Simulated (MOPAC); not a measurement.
Input for MOPAC: AM1 on BFH4O (SMILES BF.O), a point of a bond scan (R = 1.101 Å).

```
AM1 1SCF PRECISE CHARGE=0 THREADS=1
BFH4O

B     -0.69712148 1     0.24214872 1     0.15347662 1
H     -0.93346097 1     0.39114783 1     1.32104340 1
H     -1.54976694 1    -0.17853158 1    -0.57952617 1
F     -0.01398881 1     0.98312342 1    -0.29014660 1
O      0.34632678 1    -1.19622151 1     0.24625223 1
H      1.12413546 1    -0.97129229 1     0.77640151 1
H      0.66293638 1    -1.39759941 1    -0.64584812 1
```

The log:

```
*******************************************************************************
 **                                                                           **
 **                              MOPAC v23.2.5                                **
 **                                                                           **
 *******************************************************************************
 ** MOPAC's Digital Object Identifier: https://doi.org/10.5281/zenodo.6511958 **
 **                                                                           **
 ** Please cite the open-source release paper for use of this MOPAC version:  **
 ** J. E. Moussa and J. J. P. Stewart (2026)                                  **
 ** MOPAC: An open-source semiempirical molecular orbital program             **
 ** J. Open Source Softw., 11(119), 8025, https://doi.org/10.21105/joss.08025 **
 *******************************************************************************

                              AM1 CALCULATION RESULTS

 *******************************************************************************
 *  AM1        - The AM1 Hamiltonian to be used
 *
 *
 *
 *                 CHARGE ON SYSTEM = 0
 *
 *
 *
 *  PRECISE    - TIGHTER CRITERIA TO BE USED
 *  1SCF       - DO 1 SCF AND THEN STOP
 *  THREADS=1  - MULTI-THREADING NOT USED
 *  T=         - A TIME OF 172800.0 SECONDS REQUESTED
 *  DUMP=N     - RESTART FILE WRITTEN EVERY 7200.0 SECONDS REQUESTED
 *******************************************************************************
AM1 1SCF PRECISE CHARGE=0 THREADS=1
 BFH4O

   ATOM   CHEMICAL          X               Y               Z
  NUMBER   SYMBOL      (ANGSTROMS)     (ANGSTROMS)     (ANGSTROMS)

     1       B         -0.69712148  *   0.24214872  *   0.15347662  *
     2       H         -0.93346097  *   0.39114783  *   1.32104340  *
     3       H         -1.54976694  *  -0.17853158  *  -0.57952617  *
     4       F         -0.01398881  *   0.98312342  *  -0.29014660  *
     5       O          0.34632678  *  -1.19622151  *   0.24625223  *
     6       H          1.12413546  *  -0.97129229  *   0.77640151  *
     7       H          0.66293638  *  -1.39759941  *  -0.64584812  *



          CARTESIAN COORDINATES

    NO.       ATOM           X           Y           Z

     1         B         -0.6971      0.2421      0.1535
     2         H         -0.9335      0.3911      1.3210
     3         H         -1.5498     -0.1785     -0.5795
     4         F         -0.0140      0.9831     -0.2901
     5         O          0.3463     -1.1962      0.2463
     6         H          1.1241     -0.9713      0.7764
     7         H          0.6629     -1.3976     -0.6458

  H: (AM1): M.J.S. DEWAR ET AL, J. AM. CHEM. SOC. 107 3902-3909 (1985)
  B: (AM1): M.J.S. DEWAR ET AL, ORGANOMETALLICS, 7, 513-521 (1988)
  O: (AM1): M.J.S. DEWAR ET AL, J. AM. CHEM. SOC. 107 3902-3909 (1985)
  F: (AM1): M.J.S. DEWAR AND E. G. ZOEBISCH, THEOCHEM, 180, 1 (1988).

           Empirical Formula: H4 O B F  =     7 atoms



      MOLECULAR POINT GROUP   :   Cs


      RHF CALCULATION, NO. OF DOUBLY OCCUPIED LEVELS = 10


 -------------------------------------------------------------------------------
 AM1 1SCF PRECISE CHARGE=0 THREADS=1
 BFH4O



     1SCF WAS SPECIFIED, SO BFGS WAS NOT USED
     SCF FIELD WAS ACHIEVED


                              AM1 CALCULATION
                                                       MOPAC v23.2.5 Linux




          FINAL HEAT OF FORMATION =        -92.44275 KCAL/MOL =    -386.78048 KJ/MOL


          COSMO AREA              =         79.67 SQUARE ANGSTROMS
          COSMO VOLUME            =         61.05 CUBIC ANGSTROMS

          IONIZATION POTENTIAL    =          9.401007 EV
          HOMO LUMO ENERGIES (EV) =         -9.401  2.282
          NO. OF FILLED LEVELS    =         10
          MOLECULAR WEIGHT        =         49.8394         POINT GROUP:  Cs

          MOLECULAR DIMENSIONS (Angstroms)

            Atom       Atom       Distance
            H     6    H     3     3.10109
            H     7    H     2     2.94424
            O     5    F     4     1.82141


          SCF CALCULATIONS        =          1





   ATOM   CHEMICAL          X               Y               Z
  NUMBER   SYMBOL      (ANGSTROMS)     (ANGSTROMS)     (ANGSTROMS)

     1       B         -0.69712148  *   0.24214872  *   0.15347662  *
     2       H         -0.93346097  *   0.39114783  *   1.32104340  *
     3       H         -1.54976694  *  -0.17853158  *  -0.57952617  *
     4       F         -0.01398881  *   0.98312342  *  -0.29014660  *
     5       O          0.34632678  *  -1.19622151  *   0.24625223  *
     6       H          1.12413546  *  -0.97129229  *   0.77640151  *
     7       H          0.66293638  *  -1.39759941  *  -0.64584812  *

                             CARTESIAN COORDINATES

   1    B       -0.697121480     0.242148720     0.153476620
   2    H       -0.933460970     0.391147830     1.321043400
   3    H       -1.549766940    -0.178531580    -0.579526170
   4    F       -0.013988810     0.983123420    -0.290146600
   5    O        0.346326780    -1.196221510     0.246252230
   6    H        1.124135460    -0.971292290     0.776401510
   7    H        0.662936380    -1.397599410    -0.645848120


           Empirical Formula: H4 O B F  =     7 atoms



      MOLECULAR POINT GROUP   :   Cs


                  EIGENVALUES
 -55.16318 -38.24714 -22.01092 -20.08091 -18.06925 -17.84718 -16.63491 -14.35404
 -12.84629  -9.40101   2.28200   3.74092   4.91601   5.06991   6.45369   8.92043


              NET ATOMIC CHARGES AND DIPOLE CONTRIBUTIONS

  ATOM NO.   TYPE          CHARGE      No. of ELECS.   s-Pop       p-Pop
    1          B           0.159344        2.8407     1.10622     1.73443
    2          H          -0.120737        1.1207     1.12074
    3          H          -0.120737        1.1207     1.12074
    4          F          -0.085527        7.0855     1.77277     5.31275
    5          O          -0.291061        6.2911     1.83510     4.45596
    6          H           0.229360        0.7706     0.77064
    7          H           0.229360        0.7706     0.77064
 DIPOLE           X         Y         Z       TOTAL
 POINT-CHG.     2.397    -1.279    -0.394     2.745
 HYBRID         0.900     0.051    -0.307     0.953
 SUM            3.297    -1.228    -0.701     3.588


          ATOMIC ORBITAL ELECTRON POPULATIONS

     Atom    s        px        py        pz
    1  B   1.10622   0.55738   0.46244   0.71461
    2  H   1.12074
    3  H   1.12074
    4  F   1.77277   1.74201   1.70381   1.86693
    5  O   1.83510   1.35375   1.82151   1.28070
    6  H   0.77064
    7  H   0.77064

 **********************
 *                    *
 * JOB ENDED NORMALLY *
 *                    *
 **********************




 == MOPAC DONE ==
```

The run finished.

Cost: roughly 0.020 core-seconds.
